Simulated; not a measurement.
closo-2,3-C2B7 (C2H9B7), relaxed as a singlet with RKS r2SCAN-D4/def2-SVP, starting from the GFN2-xTB geometry. Force threshold 0.02 eV/Å.

Start:

Cartesian coordinates in Å:
```
B 1.033 -0.563 0.836
B 1.517 0.313 -0.515
B -1.140 -0.447 -1.039
B -0.374 0.114 1.556
B -0.732 -1.198 0.475
B 0.502 -0.951 -0.963
B -1.424 0.449 0.322
C 0.003 0.711 -1.011
C 0.451 1.037 0.502
H 1.866 -0.917 1.583
H -0.036 1.508 -1.744
H 2.493 0.816 -0.912
H -1.812 -0.660 -1.974
H 0.710 2.051 0.780
H -0.434 0.348 2.703
H -1.210 -2.209 0.833
H 0.859 -1.652 -1.833
H -2.274 1.249 0.401
```

(1) Estimate the energy that the relaxation releases and the steps that it takes.

(2) Does the start keep its bonding and symmetry?

(3) Predict the relaxed structure.

Answers

(1) 55.4 kcal/mol, in 22 steps; 92 s on 4 threads of Intel Xeon Platinum 8375C on a shared host. No frequencies were taken in this run, so the end may be a saddle point.

(2) Bonds lost: B5–B7, C8–C9 (atoms count from 1). Bonds formed: B2–B7, B3–B4 (atoms count from 1). The end is the same structure that another start reached. Point group Cs at the start, C2v at the end, both within 0.05 Å.

(3) 
Cartesian coordinates in Å:
```
B 0.991 -0.578 0.888
B 1.087 0.812 -0.495
B -1.234 -0.488 -0.587
B -0.684 -0.087 1.277
B -0.353 -1.546 0.437
B 0.442 -0.979 -0.975
B -0.603 1.309 -0.104
C -0.193 0.442 -1.392
C 0.511 0.957 0.997
H 1.930 -0.957 1.529
H -0.332 0.779 -2.418
H 2.050 1.390 -0.904
H -2.312 -0.721 -1.056
H 0.890 1.672 1.726
H -1.327 -0.001 2.285
H -0.610 -2.671 0.755
H 0.945 -1.676 -1.809
H -1.198 2.345 -0.152
```
Bond lengths: 13 × B–B 1.72 to 1.98 Å; 8 × B–C 1.61 Å; 7 × B–H 1.20 Å; 2 × C–H 1.09 Å.
